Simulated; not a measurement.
Task: Fr2+, 85 electrons, occupied as [Hg] 6p5. Calculated with a radial shooting solver on a logarithmic mesh with Libxc functionals: Dirac Kohn-Sham, PBE, spin-unpolarised, spherical densities, point nucleus; open shells fill j = l - 1/2 first.

Spin-orbit splittings of the eigenvalues, e(l+1/2) - e(l-1/2), with zeta = 2 splitting/(2l+1) and mean radii in bohr:

shell  occ.  splitting (eV)  zeta (eV)  <r> j=l-1/2  <r> j=l+1/2
2p        6            2910       1940      0.05011      0.05967
3p        6               ?          ?       0.1506       0.1679
3d       10           137.5      55.02       0.1453       0.1505
4p        6           167.1      111.4       0.3495       0.3849
4d       10           31.07      12.43       0.3850       0.3960
4f       14           7.619      2.177       0.3944       0.4001
5p        6           35.79      23.86       0.7892       0.8717
5d       10           4.976      1.990        1.015        1.048
6p        5           5.028      3.352        1.985        2.224

Estimate the 3p splitting.

Result: 660.4 eV (zeta = 440.3 eV).

The run behind this took 0.25 s of wall time on one thread (processor not recorded).
